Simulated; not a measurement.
Consider the silylene formation by 1,1-elimination: `C=C[SiH2][SiH2]O` → `C=C[SiH3]` + `O[SiH]`.

Gas-phase electronic energies from the program, PBE0-D4/def2-TZVP geometries. CCSD(T)/CBS is the MP2 limit (def2-TZVPP, def2-QZVPP) plus CCSD(T) − MP2 in def2-TZVPP, frozen cores. This one scheme is used for every species. Functionals use def2-TZVPP. Each species was taken in one conformer, which may not be the lowest.

Task: Is it downhill or uphill in electronic energy at CCSD(T)/CBS, and by how much? (Best estimate.)

Result: Computed: Uphill: ΔE = +42.1 kcal/mol.

Task: What do these levels give: r2SCAN-D4, r2SCAN, PBE0, SCS-MP2/def2-TZVPP, CCSD(T)/def2-TZVPP, MP2/CBS(def2)? (Best estimate.)

Result: Computed: r2SCAN-D4 46.5, r2SCAN 45.8, PBE0 44.3, SCS-MP2/def2-TZVPP 40.8, CCSD(T)/def2-TZVPP 40.6, MP2/CBS(def2) 45.0 kcal/mol.

Largest T1 diagnostic among the species: 0.016.

In def2-TZVPP, CCSD(T) changes the Hartree–Fock value by +2.2 kcal/mol (the triples alone add +0.5 kcal/mol) and MP2 changes it by +5.0 kcal/mol. From PBE to PBE0 (25 % exact exchange), in def2-TZVPP and without D4, ΔE moves by +2.8 kcal/mol. The D4 term adds +3.5 kcal/mol with B3LYP and +2.0 kcal/mol with PBE0; it sums over pairs of atoms, weighted by their polarisabilities, and B3LYP, whose exchange is more repulsive, gets the larger term.

B3LYP here is the variant with VWN-RPA as its local correlation; programs differ in this.

Wall times of runs on species here (4 to 13 atoms): PBE0-D4/def2-TZVPP single point (3 runs), 0.3 to 2.2 s each on 2 to 4 threads; CCSD(T)/def2-QZVPP single point, 8.5 s on 4 threads; MP2/def2-QZVPP single point (2 runs), 12 to 17 s each on 2 to 4 threads; PBE0-D4/def2-TZVP vibrational analysis (2 runs), 6 to 65 s each on 2 to 4 threads. They ran on Arm Neoverse V2 or Intel Xeon 6975P-C (where recorded). Some hosts were shared, and the program was a development build.
